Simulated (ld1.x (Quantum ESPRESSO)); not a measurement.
## Ra, TM semilocal: configuration errors across variants

| Property | Result |
| --- | --- |
| Element | Ra (Z = 88) |
| Generator | ld1.x (Quantum ESPRESSO) 7.5 |
| Type | norm-conserving Troullier–Martins (semilocal form) |
| Functional | PBEsol |
| Relativity | scalar-relativistic |
| Frozen core | [Rn] |
| Valence charge | 2 |
| Reference configuration | 6d0 7s1.5 7p0 (charge +0.5) |
| Partial waves | 7s (bound): rc 3.35 bohr; 7p (bound, empty): rc 3.75 bohr; 5f channel at 0.05 Ry: rc 4.45 bohr; 6d (bound, empty): rc 4.20 bohr |
| Local potential | the d channel |
| Core correction | none |

All-electron excitation energies from the reference (eV): (1) 6d0 7s2 7p0 -2.184; (2) 6d0 7s1 7p0 3.287; (3) 6d0 7s1 7p1 0.187; (4) 6d0.5 7s1.5 7p0 -1.190; (5) 6d0 7s0 7p1 6.353; (6) 6d1 7s0 7p0 4.904; (7) 6d1 7s1 7p0 -0.191.

A semilocal file is local in each channel, so a ghost entry of none says nothing of the separable form that plane-wave codes build from it.

1 further variants failed, have other tests or too few solved ones, and are left out.

Errors AE − PS in meV (a dash: test not solved or not reliable):

| change | (1) | (2) | (3) | (4) | (5) | (6) | (7) | bound ghosts |
| --- | --- | --- | --- | --- | --- | --- | --- | --- |
| base | -0.3 | +2.1 | +9.3 | +33 | +260 | +104 | +84 | none |
| wave 7p (bound): rc 3.75 bohr becomes 7p (bound): rc 5.56 bohr | -0.3 | +2.1 | +1.4 | +33 | +93 | +104 | +84 | none |
| wave 5f channel at 0.05 Ry: rc 4.45 bohr becomes 5f channel at 0.05 Ry: rc 6.52 bohr | -0.3 | +2.1 | +9.3 | +33 | +260 | +104 | +84 | none |

(1) Give the same row for: all radii scaled by about 1.28 (s 4.30, p 4.80, d 5.38, f 5.70 bohr).

Results:

(1) -0.6, +2.0, +2.1, +31, +96, +79, +76; bound ghosts: none.

Run times: 4 timed runs behind this took 3.2 to 5.4 s of wall time each, on one thread (processor not recorded).
